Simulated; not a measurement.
Species: Pa2+. Configuration: [Rn] 5f2 7p1 (not the ground configuration). Calculated with a radial shooting solver on a logarithmic mesh with Libxc functionals: scalar-relativistic Kohn-Sham, PBE, spin-polarised, spherical densities, point nucleus; open shells are filled with parallel spins first (spin-orbit coupling, left out, can overturn this in heavy ions).

Unscreened Slater integrals over Kohn-Sham orbitals (hartree). They are taken over the spin-up orbitals.

integral      value
F0(7p,7p)   0.20397
F2(7p,7p)   0.11418
F0(7p,5f)   0.25741
F2(7p,5f)  0.057198
G2(7p,5f)  0.016043
G4(7p,5f)  0.014533
F0(7p,6p)   0.25228
F2(7p,6p)  0.069036
G0(7p,6p)  0.012338
G2(7p,6p)  0.017450
F0(7p,6s)   0.25751
G1(7p,6s)  0.022491
F0(5f,5f)   0.60853
F2(5f,5f)   0.29832
F4(5f,5f)   0.19243
F6(5f,5f)   0.14032
F0(5f,6p)   0.53176
F2(5f,6p)   0.25100
G2(5f,6p)   0.18680
G4(5f,6p)   0.13487
F0(5f,6s)   0.59914
G3(5f,6s)   0.20513
F0(6p,6p)   0.49206
F2(6p,6p)   0.27010
F0(6p,6s)   0.53511
G1(6p,6s)   0.33579
F0(6s,6s)   0.59821

Derived for the open shells (J is the average intra-shell exchange parameter used in DFT+U). 5f: F4/F2 = 0.645, F6/F2 = 0.470, J = (286 F2 + 195 F4 + 250 F6)/6435 = 0.02454 hartree. 7p: J = F2/5 = 0.02284 hartree.

Time and hardware: the calculation behind this took 0.37 s of wall time on one thread (processor not recorded).
